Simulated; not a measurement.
Match the barriers

Saddle point of CH9NSi2, singlet (CH₉NSi₂ ([CH3][NH][SiH2][SiH3]) → Si₂H₄ ([SiH][SiH3]) + CH₅N ([CH3][NH2]) (still joined by a long Si–N bond); bonds formed: N2–H4; bonds broken: Si1–H4; bonds weakened to dative contacts: Si1–N2), PBE0-D4/def2-TZVP structure:

Si1  (0.039, -0.161, 1.366)
N2  (-0.464, 1.296, 0.277)
C3  (0.237, 1.466, -0.973)
H4  (0.449, 1.393, 1.324)
H5  (-1.199, -0.327, 2.193)
Si6  (0.209, -2.117, 0.069)
H7  (-1.415, 1.645, 0.285)
H8  (1.295, 1.228, -0.811)
H9  (-0.131, 0.787, -1.753)
H10  (0.172, 2.494, -1.337)
H11  (0.585, -3.250, 0.960)
H12  (-1.054, -2.479, -0.640)
H13  (1.277, -1.974, -0.961)
(Å)

Basis: def2-TZVPP, with def2-QZVPP for the basis limit; cores frozen in the correlated methods. Extrapolation: Hartree–Fock as exp(−7.88 √X), correlation as X^−2.97. Four methods, as single points on the PBE0-D4 structures, gave these electronic barriers from the start structure: 240.9, 268.3, 283.1, 361.3 kJ/mol.

Q: The methods were, in alphabetical order, HF, MP2, PBE-D4, PBE0-D4. Which gave which? (Judge from chemistry; the calculation decides.)

A: The calculation gives: PBE-D4 240.9; PBE0-D4 268.3; MP2 283.1; HF 361.3 kJ/mol. For comparison, CCSD(T) at an estimated basis limit (MP2 extrapolated from triple and quadruple zeta, plus CCSD(T) − MP2 in triple zeta) gives 283.6 kJ/mol.

No T1 diagnostic of these runs exceeds 0.015. The restricted Hartree–Fock reference is unstable towards an unrestricted one at one or more of these structures.

Losses and insertions of silylenes and their heavier kin drive the gas-phase chemistry of silicon and germanium vapour deposition.

Labels in which every atom is bracketed show which atoms are joined, not bond orders.

For scale, one of the runs: CCSD(T)/def2-TZVPP, 272 basis functions, launched by `dft run in.yaml --threads 4 --pin off --events-out ev --progress --plain --max-ram 9574MiB`. The run took 2.9 min on 4 CPU threads of an Intel Xeon (shared host), with 6.8 GiB of host memory at its peak.
